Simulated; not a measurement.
Reaction (ligand exchange at a B–C bond): `CB(O)C(=N)S` + H₂S → `CB(O)S` + `N=CS`

Computed with an electronic-structure code on PBE0-D4/def2-TZVP structures; ΔE is electronic, products minus reactants. CBS: MP2 limit from def2 TZ/QZ plus the TZ coupled-cluster correction, frozen cores. This one scheme is used for every species. Each species was taken in one conformer, which may not be the lowest.

```
      species  CCSD(T)/CBS(def2) energy (Eh)
`CB(O)C(=N)S`                     -632.21151
          H₂S                     -398.97279
     `CB(O)S`                     -538.90144
       `N=CS`                     -492.30610
```

(1) Work out ΔE.

Largest T1 diagnostic among the species: 0.014.

Answers

(1) ΔE = (-538.90144) + (-492.30610) − (-632.21151) − (-398.97279) = -0.02324 Eh = -61.0 kJ/mol.

In def2-TZVPP, CCSD(T) changes the Hartree–Fock value by +10.2 kJ/mol (the triples alone add +0.9 kJ/mol) and MP2 changes it by +6.1 kJ/mol. The D4 term adds +6.1 kJ/mol with B3LYP and +3.7 kJ/mol with PBE0; it sums over pairs of atoms, weighted by their polarisabilities, and B3LYP, whose exchange is more repulsive, gets the larger term.

B3LYP here is the variant with VWN-RPA as its local correlation; programs differ in this.

Wall-clock times of runs on species here (3 to 12 atoms): PBE0-D4/def2-TZVPP single point (4 runs), 0.25 to 9.5 s each; PBE0-D4/def2-TZVP vibrational analysis (3 runs), 2.9 s to 3 min each. They ran on 2 to 4 threads of AMD EPYC 7R13 or AMD EPYC 7R43 (where recorded). Some hosts were shared, and the program was a development build.
